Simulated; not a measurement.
The same substitution along the group B, Al, Ga, In.

Computed with an electronic-structure code on PBE0-D4/def2-TZVP structures; ΔE is electronic, products minus reactants. CCSD(T)/CBS is the MP2 limit (def2-TZVPP, def2-QZVPP) plus CCSD(T) − MP2 in def2-TZVPP, frozen cores. DFT in def2-TZVPP. Elements past krypton have def2 core potentials. For Ga, In, Se outer-core shells are correlated without core-valence functions, which leaves a few kJ/mol of doubt a bond. Scalar relativity is left out up to krypton. One conformer a species, not always the lowest.

| reaction | CCSD(T)/CBS(def2) (kJ/mol) |
| --- | --- |
| `C[Se]BF` + `CO[SiH2]S[SiH2]O` → `CO[SiH2]S[SiH2]OC` + `FB[SeH]` | 69 |
| `C[Se][AlH][F]` + `CO[SiH2]S[SiH2]O` → `CO[SiH2]S[SiH2]OC` + `[F][AlH][SeH]` | ? |
| `C[Se][GaH][F]` + `CO[SiH2]S[SiH2]O` → `CO[SiH2]S[SiH2]OC` + `[F][GaH][SeH]` | 66 |
| `C[Se][InH][F]` + `CO[SiH2]S[SiH2]O` → `CO[SiH2]S[SiH2]OC` + `[F][InH][SeH]` | 65 |

Problem. Fill in the missing values. (An estimate is asked.)

Solution. Computed: `C[Se][AlH][F]` + `CO[SiH2]S[SiH2]O` → `CO[SiH2]S[SiH2]OC` + `[F][AlH][SeH]`: +59.4 kJ/mol.

Largest T1 diagnostic: 0.014, for `[F][InH][SeH]`.

Wall times of runs on species here: PBE0-D4/def2-TZVP vibrational analysis (8 runs), 35 s to 2.2 min each. They ran on 2 to 4 threads of AMD EPYC 7R13 or Arm Neoverse V1 (where recorded). Some shared hosts; development build.
